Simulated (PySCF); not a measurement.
Correlation energy of Rn(2+) (radon, charge +2)

[Xe] 4f14 5d10 6s1 6p5, high-spin 3P determinant (an excited configuration). Computed with PySCF 2.14 in aug-cc-pVTZ-DK3, with the spin-free X2C one-electron Hamiltonian (Gaussian nucleus). Frozen: [Xe] 4f14 5d10; 6 electrons correlated.

| level | correlation energy (mhartree) |
| --- | --- |
| CCSD | -183.86 |
| (T) | -25.12 |
| CCSD(T) | -208.98 |

Diagnostics: T1 = 0.019, D1 = 0.0326, largest double amplitude 0.313.

Problem. Is a single reference adequate?

Solution. Not fully. Spin-orbit coupling, absent here, splits the open shell strongly. A double-excitation amplitude exceeds 0.15, a sign of near-degeneracy.
